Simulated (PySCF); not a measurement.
These are ωB97X-D3(BJ)/def2-TZVP // PBE0-D3(BJ)/def2-SVP (PySCF) values and carry that method's errors. Gas-phase values, no solvent. One relaxed conformer stands for a flexible species; it need not be the lowest. 

Reference species (SMILES): `C[N](C)[In]([I])[N](C)C` (C–N–In–I torsion -178°, I–In–N–C torsion 2°) (neutral, multiplicity 1).

| Property | Result |
|---|---|
| HOMO | -8.34 eV |
| S1 oscillator strength | 0.000 |
| HOMO–LUMO gap | 8.91 eV |

Changed species: `C[N](C)[In]([I])[I]` (C–N–In–I torsion 180°) (2 of 3 N(CH3)2 replaced by I; the reference has 1 of 3 N(CH3)2 replaced by I).

What does the change do to the HOMO, S1 oscillator strength and HOMO–LUMO gap?

the HOMO falls by 0.52 eV, to -8.86 eV; the S1 oscillator strength hardly moves; the HOMO–LUMO gap drops by 0.49 eV, to 8.42 eV.
